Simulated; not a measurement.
Ar III, 16 electrons, occupied as [Ne] 3s2 3p4 (the NIST ground configuration). Method: scalar-relativistic Kohn-Sham, exchange-only LDA, spin-unpolarised, spherical densities, finite nucleus; Fermi nuclear charge, rms radius 3.4274 fm; computed with a radial shooting solver on a logarithmic mesh with Libxc functionals.

Radial electron density D(r) = 4 pi r^2 rho(r):

```
   r/bohr * D(r) (the largest magnitude, 20.6, reaches the edge; | marks zero)
 0.003621 | *
 0.004715 |  *
 0.006139 |   *
 0.007994 |     *
  0.01041 |         *
  0.01355 |              *
  0.01765 |                     *
  0.02298 |                             *
  0.02993 |                                       *
  0.03897 |                                                *
  0.05115 |                                                      *
   0.0666 |                                                      *
  0.08672 |                                                *
   0.1129 |                                         *
    0.147 |                                      *
   0.1915 |                                            *
   0.2493 |                                                     *
   0.3246 |                                                      *
   0.4227 |                                         *
   0.5505 |                      *
   0.7168 |            *
   0.9333 |           *
    1.215 |            *
    1.582 |         *
    2.061 |    *
    2.683 |*
    3.494 *
    4.549 *
```

D(r) has 3 maxima, at r = 0.0586, 0.290, 1.16 bohr, and minima at 0.141, 0.815 bohr, inside which lie 2.17, 10.39 electrons.

The calculation behind this took 0.08 s on one thread (processor not recorded).
